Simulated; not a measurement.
Task: Charge is removed step by step from the 7s1/2 level of Cm, starting from [Rn] 5f7 6d1 7s2. Calculated with a radial shooting solver on a logarithmic mesh with Libxc functionals: Dirac Kohn-Sham, PBE, spin-unpolarised, spherical densities, point nucleus; open shells fill j = l - 1/2 first. At the starting occupation the eigenvalue is -4.447 eV. Estimate the energy to remove one whole electron from this level, the eigenvalue at the end, and how far E(n) bends from a straight line.

Result: Delta-SCF 7.064 eV; final eigenvalue -9.799 eV; the deviation from the straight line is -0.670 eV at 0.5 electron removed, the largest on the grid computed. Slater's transition state (half an electron removed) gives 7.035 eV. Integrating minus the eigenvalue over the occupation (Janak's theorem) gives 7.064 eV. The mean slope of the eigenvalue, de/dn, is 5.35 eV per electron.

Cost: 9 timed runs behind this took 0.23 to 0.26 s of wall time each (median 0.25 s), on one thread (processor not recorded).
